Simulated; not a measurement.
Which is lower?

The two ends of one reaction step of C2H7AlBrF, closed shell (PBE0-D4/def2-TZVP).

A:

```csv
atom,x (Å),y (Å),z (Å)
Al1,-0.1015,0.3847,0.1755
C2,1.8147,0.1363,0.4066
C3,-1.0587,0.2530,-1.5137
F4,-0.9106,1.1508,1.4327
H5,-1.5607,-0.9131,2.2778
Br6,-1.0696,-1.9910,1.4792
H7,2.1793,-0.7354,-0.1450
H8,2.0892,0.0103,1.4569
H9,2.3667,1.0040,0.0289
H10,-2.1392,0.1748,-1.3694
H11,-0.8774,1.1386,-2.1325
H12,-0.7321,-0.6131,-2.0971
```

B:

Al1  (-1.153, 0.394, 0.423)
C2  (1.634, -0.270, 0.741)
C3  (-1.037, 0.098, -1.480)
F4  (-0.891, 1.887, 1.075)
H5  (0.863, -1.034, 0.888)
Br6  (-2.057, -1.127, 1.825)
H7  (1.999, -0.310, -0.283)
H8  (2.441, -0.497, 1.439)
H9  (1.278, 0.738, 0.971)
H10  (-2.009, 0.281, -1.948)
H11  (-0.313, 0.771, -1.945)
H12  (-0.755, -0.932, -1.706)
(Å)

Program: an electronic-structure code. Basis: def2-TZVPP. Cores are frozen in the correlated methods. Filled d shells of the heavier atoms are correlated. The def2 sets are not built for correlating such inner shells, so the correlated values are less sure here. B3LYP uses VWN-RPA correlation.

Task: Which structure is lower at CCSD(T), and by how much? (Judge from chemistry; the value comes from the calculation.)

Result: The calculation gives: B, by 1.580 eV (electronic energy, against the other). By their contacts, A is C₂H₇AlBrF ([CH3][Al]([CH3])([F])[BrH]) and B is a complex of CH₃AlBrF ([CH3][Al]([F])[Br]) + CH₄.

All methods give the same order:

```json
{"method": "SPW92", "E(B) − E(A) (eV)": "-1.438"}
{"method": "PBE-D4", "E(B) − E(A) (eV)": "-1.521"}
{"method": "BLYP-D4", "E(B) − E(A) (eV)": "-1.548"}
{"method": "r2SCAN-D4", "E(B) − E(A) (eV)": "-1.617"}
{"method": "B97M-V", "E(B) − E(A) (eV)": "-1.604"}
{"method": "PBE0-D4", "E(B) − E(A) (eV)": "-1.583"}
{"method": "B3LYP-D4", "E(B) − E(A) (eV)": "-1.596"}
{"method": "r2SCAN0-D4", "E(B) − E(A) (eV)": "-1.648"}
{"method": "BHLYP-D4", "E(B) − E(A) (eV)": "-1.671"}
{"method": "CAM-B3LYP-D4", "E(B) − E(A) (eV)": "-1.584"}
{"method": "wB97X-V", "E(B) − E(A) (eV)": "-1.589"}
{"method": "wB97M-V", "E(B) − E(A) (eV)": "-1.576"}
{"method": "B2PLYP", "E(B) − E(A) (eV)": "-1.617"}
{"method": "PBE-QIDH", "E(B) − E(A) (eV)": "-1.631"}
{"method": "RPA on PBE", "E(B) − E(A) (eV)": "-1.511"}
{"method": "HF", "E(B) − E(A) (eV)": "-1.813"}
{"method": "MP2", "E(B) − E(A) (eV)": "-1.622"}
{"method": "CCSD", "E(B) − E(A) (eV)": "-1.600"}
{"method": "CCSD(T)", "E(B) − E(A) (eV)": "-1.580"}
```

The T1 diagnostic stays at or below 0.010.

Labels in which every atom is bracketed show which atoms are joined, not bond orders.

For scale, one of the runs: CCSD(T)/def2-TZVPP, 281 basis functions, launched by `dft run in.yaml --threads 8 --pin off --events-out ev --progress --plain --max-ram 19148MiB`. The run took 4.2 min on 8 CPU threads of an Arm Neoverse V1 (shared host), with 8.3 GiB of host memory at its peak.
